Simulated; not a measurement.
Geometry optimisation of cis-Ni(SCN)2(PH3)2 (C₂H₆N₂NiP₂S₂).

```yaml
crystal:
  periodic: [false, false, false]
  atoms:
    - {symbol: Ni, position_ang: [-0.032360, -0.043020, -0.007150]}
    - {symbol: S, position_ang: [2.168620, -0.157740, 0.012490]}
    - {symbol: C, position_ang: [2.595730, 0.548760, -1.438030]}
    - {symbol: N, position_ang: [2.941100, 0.999800, -2.442560]}
    - {symbol: S, position_ang: [-0.256010, 2.150900, 0.025080]}
    - {symbol: C, position_ang: [0.317140, 2.543210, 1.542320]}
    - {symbol: N, position_ang: [0.671070, 2.866530, 2.592340]}
    - {symbol: P, position_ang: [-2.146890, 0.289890, 0.140060]}
    - {symbol: H, position_ang: [-3.151350, -0.685690, 0.089900]}
    - {symbol: H, position_ang: [-2.714650, 1.121290, -0.787200]}
    - {symbol: H, position_ang: [-2.631140, 0.923090, 1.253290]}
    - {symbol: P, position_ang: [0.409550, -2.133470, -0.198900]}
    - {symbol: H, position_ang: [1.074610, -2.555580, -1.319340]}
    - {symbol: H, position_ang: [-0.511220, -3.189290, -0.181940]}
    - {symbol: H, position_ang: [1.265790, -2.678700, 0.719620]}
basis:
  gaussian: {orbitals: def2-SVP}
hamiltonian: {xc: pbe, dispersion: d4}
scf: {lower_state_search: "off"}
output: {orbitals: {seedname: orbitals}}
relax: {f_tol: 0.02, max_steps: 100}
```

```sh
$ dft run in.yaml --threads 4 --pin off --events-out ev --progress --plain --max-ram 8704MiB
```

Output, abridged:

```
Functional definition: PBE
mean field -86391.52920695 eV, -3174.8301400735 hartree, gradient 2.1e-6 eV, S^2 0.000000; 0 other end points of the search recorded, 0 dependent functions left out
relax step   1: F+E_penalty+E_count = -86392.21971580 eV  Δ(F+E_penalty+E_count) = +0.000e0 eV  max|allowed force component| = 2.914e0 eV/Å  Δτ_max = 0.0000 Å  (38 SCF iters, accepted)
mean field -86392.10609742 eV, -3174.8513404074 hartree, gradient 2.5e-6 eV, S^2 0.000000; 0 other end points of the search recorded, 0 dependent functions left out
relax step   2: F+E_penalty+E_count = -86392.80016086 eV  Δ(F+E_penalty+E_count) = -5.804e-1 eV  max|allowed force component| = 5.279e-1 eV/Å  Δτ_max = 0.1935 Å  (29 SCF iters, accepted)
mean field -86392.18194048 eV, -3174.8541275883 hartree, gradient 2.5e-6 eV, S^2 0.000000; 0 other end points of the search recorded, 0 dependent functions left out
relax step   3: F+E_penalty+E_count = -86392.87878990 eV  Δ(F+E_penalty+E_count) = -7.863e-2 eV  max|allowed force component| = 1.112e0 eV/Å  Δτ_max = 0.1946 Å  (29 SCF iters, accepted)
mean field -86392.21308181 eV, -3174.8552720114 hartree, gradient 2.5e-6 eV, S^2 0.000000; 0 other end points of the search recorded, 0 dependent functions left out
relax step   4: F+E_penalty+E_count = -86392.91531515 eV  Δ(F+E_penalty+E_count) = -3.653e-2 eV  max|allowed force component| = 6.821e-1 eV/Å  Δτ_max = 0.1950 Å  (30 SCF iters, accepted)
mean field -86392.23934726 eV, -3174.8562372486 hartree, gradient 2.4e-6 eV, S^2 0.000000; 0 other end points of the search recorded, 0 dependent functions left out
relax step   5: F+E_penalty+E_count = -86392.93913764 eV  Δ(F+E_penalty+E_count) = -2.382e-2 eV  max|allowed force component| = 2.144e-1 eV/Å  Δτ_max = 0.2000 Å  (22 SCF iters, accepted)
mean field -86392.24596073 eV, -3174.8564802891 hartree, gradient 1.6e-6 eV, S^2 0.000000; 0 other end points of the search recorded, 0 dependent functions left out
relax step   6: F+E_penalty+E_count = -86392.95490424 eV  Δ(F+E_penalty+E_count) = -1.577e-2 eV  max|allowed force component| = 4.060e-1 eV/Å  Δτ_max = 0.1949 Å  (22 SCF iters, accepted)
mean field -86392.24751914 eV, -3174.8565375600 hartree, gradient 2.5e-6 eV, S^2 0.000000; 0 other end points of the search recorded, 0 dependent functions left out
relax step   7: F+E_penalty+E_count = -86392.96076721 eV  Δ(F+E_penalty+E_count) = -5.863e-3 eV  max|allowed force component| = 8.254e-1 eV/Å  Δτ_max = 0.1952 Å  (30 SCF iters, accepted)
mean field -86392.25466759 eV, -3174.8568002603 hartree, gradient 9.8e-7 eV, S^2 0.000000; 0 other end points of the search recorded, 0 dependent functions left out
relax step   8: F+E_penalty+E_count = -86392.97005035 eV  Δ(F+E_penalty+E_count) = -9.283e-3 eV  max|allowed force component| = 3.503e-1 eV/Å  Δτ_max = 0.0611 Å  (23 SCF iters, accepted)
mean field -86392.26002183 eV, -3174.8569970253 hartree, gradient 2.9e-6 eV, S^2 0.000000; 0 other end points of the search recorded, 0 dependent functions left out
relax step   9: F+E_penalty+E_count = -86392.97554197 eV  Δ(F+E_penalty+E_count) = -5.492e-3 eV  max|allowed force component| = 6.467e-2 eV/Å  Δτ_max = 0.0710 Å  (22 SCF iters, accepted)
mean field -86392.26085434 eV, -3174.8570276194 hartree, gradient 1.0e-6 eV, S^2 0.000000; 0 other end points of the search recorded, 0 dependent functions left out
relax step  10: F+E_penalty+E_count = -86392.97802749 eV  Δ(F+E_penalty+E_count) = -2.486e-3 eV  max|allowed force component| = 9.466e-2 eV/Å  Δτ_max = 0.0842 Å  (23 SCF iters, accepted)
mean field -86392.25780788 eV, -3174.8569156642 hartree, gradient 2.8e-6 eV, S^2 0.000000; 0 other end points of the search recorded, 0 dependent functions left out
relax step  11: F+E_penalty+E_count = -86392.97852060 eV  Δ(F+E_penalty+E_count) = -4.931e-4 eV  max|allowed force component| = 3.814e-1 eV/Å  Δτ_max = 0.1432 Å  (22 SCF iters, accepted)
mean field -86392.25947118 eV, -3174.8569767892 hartree, gradient 2.5e-6 eV, S^2 0.000000; 0 other end points of the search recorded, 0 dependent functions left out
relax step  12: F+E_penalty+E_count = -86392.98003247 eV  Δ(F+E_penalty+E_count) = -1.512e-3 eV  max|allowed force component| = 2.039e-1 eV/Å  Δτ_max = 0.0260 Å  (24 SCF iters, accepted)
mean field -86392.26043201 eV, -3174.8570120991 hartree, gradient 2.5e-6 eV, S^2 0.000000; 0 other end points of the search recorded, 0 dependent functions left out
relax step  13: F+E_penalty+E_count = -86392.98182349 eV  Δ(F+E_penalty+E_count) = -1.791e-3 eV  max|allowed force component| = 1.505e-2 eV/Å  Δτ_max = 0.0230 Å  (24 SCF iters, accepted)
mean field -86392.26003457 eV, -3174.8569974935 hartree, gradient 2.4e-6 eV, S^2 0.000000; 0 other end points of the search recorded, 0 dependent functions left out
relax step  14: F+E_penalty+E_count = -86392.98222251 eV  Δ(F+E_penalty+E_count) = -3.990e-4 eV  max|allowed force component| = 2.231e-2 eV/Å  Δτ_max = 0.0359 Å  (24 SCF iters, accepted)
mean field -86392.25809252 eV, -3174.8569261244 hartree, gradient 2.6e-6 eV, S^2 0.000000; 0 other end points of the search recorded, 0 dependent functions left out
relax step  15: F+E_penalty+E_count = -86392.98253375 eV  Δ(F+E_penalty+E_count) = -3.112e-4 eV  max|allowed force component| = 4.462e-2 eV/Å  Δτ_max = 0.0686 Å  (23 SCF iters, accepted)
mean field -86392.25695377 eV, -3174.8568842762 hartree, gradient 2.4e-6 eV, S^2 0.000000; 0 other end points of the search recorded, 0 dependent functions left out
relax step  16: F+E_penalty+E_count = -86392.98268033 eV  Δ(F+E_penalty+E_count) = -1.466e-4 eV  max|allowed force component| = 4.388e-2 eV/Å  Δτ_max = 0.0262 Å  (24 SCF iters, accepted)
mean field -86392.25692592 eV, -3174.8568832527 hartree, gradient 2.5e-6 eV, S^2 0.000000; 0 other end points of the search recorded, 0 dependent functions left out
relax step  17: F+E_penalty+E_count = -86392.98277500 eV  Δ(F+E_penalty+E_count) = -9.467e-5 eV  max|allowed force component| = 1.241e-2 eV/Å  Δτ_max = 0.0050 Å  (16 SCF iters, accepted)
Total energy: -86392.98283097 eV, -3174.8835597711 hartree
Atom 0 at     0.279431     0.296172     0.010595 Å, force    -0.005905    -0.007112    -0.000045 eV/Å
Atom 1 at     2.539307     0.317612    -0.199957 Å, force    -0.001818    -0.004332    -0.011409 eV/Å
Atom 2 at     2.174050     0.263802    -1.847154 Å, force     0.003302     0.005571     0.006076 eV/Å
Atom 3 at     1.909204     0.195497    -2.999758 Å, force    -0.000586    -0.002118     0.010281 eV/Å
Atom 4 at     0.165529     2.543702     0.306580 Å, force    -0.003900    -0.002058     0.010928 eV/Å
Atom 5 at     0.074650     2.110117     1.935482 Å, force     0.005014     0.002890    -0.003584 eV/Å
Atom 6 at    -0.018982     1.795743     3.073797 Å, force    -0.001508     0.000456    -0.012410 eV/Å
Atom 7 at    -1.861718     0.413422    -0.095666 Å, force     0.004025    -0.000250     0.006276 eV/Å
Atom 8 at    -2.674425    -0.769343    -0.197317 Å, force     0.000808     0.003377    -0.001020 eV/Å
Atom 9 at    -2.415044     1.144130    -1.191390 Å, force     0.002276    -0.001298     0.001637 eV/Å
Atom 10 at    -2.519822     1.054151     0.997730 Å, force    -0.002289    -0.001019    -0.002053 eV/Å
Atom 11 at     0.512607    -1.837961     0.042364 Å, force    -0.001013     0.005930    -0.005745 eV/Å
Atom 12 at     1.231446    -2.417176    -1.047030 Å, force    -0.000623    -0.002520     0.001071 eV/Å
Atom 13 at    -0.625914    -2.717100     0.065409 Å, force     0.003295     0.000248     0.001286 eV/Å
Atom 14 at     1.229670    -2.392788     1.146295 Å, force    -0.001080     0.002237    -0.001289 eV/Å
Dipole moment:    -0.987620    -1.041833    -0.038601 e Å
Checks for a lower state left out: stability, starts, cluster_reference, orbital_swaps, neighbouring_geometries, increment
```

Hardware: 4 threads of Intel Xeon Platinum 8259CL on a shared host. Wall time 76 s.
